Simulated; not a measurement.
The numbers below are computed, except where a source is named.
Mean orbital radii <r> (bohr) of the radon ion Rn3+, [Hg] 6p3, at several levels of relativity; Dirac values are averaged over j with weights 2j + 1. Spin-unpolarised spherical Kohn-Sham, PBE, point nucleus unless stated (finite: rms radius 5.6915 fm), a radial shooting solver on a logarithmic mesh with Libxc functionals. A level marked "c x" has the speed of light scaled by that factor and shares open shells by 2j + 1; other Dirac levels either fill j = l - 1/2 first or share by 2j + 1.

shell       non-rel.  scalar-rel., finite nucleus  Dirac, low j first  Dirac, c x 0.75  change of magnitude, last against first (%)
3d            0.1527                       0.1506              0.1506           0.1494                                        -2.18
4s            0.4002                       0.3567              0.3564           0.3129                                       -21.81
4p            0.4013                       0.3816              0.3798           0.3606                                       -10.15
4d            0.4017                       0.3987              0.3989           0.3985                                        -0.80
4f            0.3992                       0.4071              0.4076           0.4172                                        +4.49
5s            0.8591                       0.7688              0.7693           0.6783                                       -21.05
5p            0.9079                       0.8699              0.8670           0.8301                                        -8.57
5d             1.056                        1.069               1.072            1.093                                        +3.45
6s             1.974                        1.775               1.781            1.564                                       -20.75
6p             2.222                        2.161               2.162            2.089                                        -5.99
5f (empty)     2.103                        2.444               2.510            2.843                                       +35.21
7s (empty)     4.098                        3.803               3.827            3.483                                       -15.01

Cost: 4 timed runs behind this took 0.18 to 0.43 s of wall time each, on one thread (processor not recorded).
